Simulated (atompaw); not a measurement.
**What one change does to a pseudopotential (Np, PAW (atompaw))**

neptunium (Np), PAW, made with atompaw 4.2.0.5 (PBE, scalar-relativistic). Core [Rn], reference 5f4 6d1 7s2 7p0. Waves: 7s (bound): rc 3.00 bohr; 7s channel at 0.3 Ry: rc 3.00 bohr; 7p (bound, empty): rc 3.00 bohr; 7p channel at 0.5 Ry: rc 3.00 bohr; 6d (bound): rc 3.00 bohr; 6d channel at 0.35 Ry: rc 3.00 bohr; 5f (bound): rc 3.00 bohr; 5f channel at 2.5 Ry: rc 1.40 bohr. Local part: bessel scheme, radius 2.10 bohr. Core correction: smooth core density matched at 2.10 bohr. Augmentation charge: gaussian compensation charge, radius 2.50 bohr; PAW radius 3.00 bohr; waves and projectors: custom polynom vanderbiltortho.

All-electron outer shells of the reference configuration (PBE, scalar-relativistic, ld1.x):

```csv
shell,level (eV),outermost node (bohr),outermost maximum (bohr)
6s,-49.96,0.76,1.32
6p,-23.99,0.87,1.58
7s,-4.30,1.71,3.42
5f,-4.27,0.43,1.02
6d,-2.26,1.05,2.35
7p,-1.14,2.17,4.92
```

Change: all radii scaled by about 1.26 (s 3.78, p 3.78, d 3.78, f 3.78 bohr); local potential bessel scheme, radius 2.64 bohr; augmentation gaussian compensation charge, radius 3.14 bohr; PAW radius 3.78 bohr; waves and projectors: custom polynom vanderbiltortho; core correction smooth core density matched at 2.64 bohr.

Cutoffs: the cutoffs (Ry, on a coarse ladder) from which the occupation-weighted sum of valence levels, in a spherical-Bessel basis at the reference potential, stays within 10 and 1 mRy of its value at 400 Ry; they do not see the model core or the augmentation charge, which bear on the density cutoff.

Task: What does the change do?

Result: The potential gets softer (12 Ry and 25 Ry → 8 Ry and 12 Ry); both files keep a bound ghost (p, s). A larger radius leaves more room for a smooth pseudo-wave, so fewer plane waves are needed.

```tsv
quantity	base	changed
cutoff, loose	12 Ry	8 Ry
cutoff, tight	25 Ry	12 Ry
loose cutoff by channel (10 mRy a level)	s 6 Ry, d 8 Ry, f 12 Ry	s 6 Ry, d 6 Ry, f 6 Ry
bound ghosts	s, p	s, p
lowest overlap eigenvalue by channel	s 0.36, p 0.78, d 0.95, f 1.00	s 0.04, p 0.53, d 0.94, f 1.00
```

 A true bound ghost makes a file unfit for plane-wave use even where its test errors are small: the radial tests pick states by their node count and pass the ghost by. The cutoffs see the waves, projectors and local potential, not the compensation charge or the core.

Of two timed runs behind this, the shorter took 15 s of wall time and the longer 16 s, on one thread (processor not recorded).
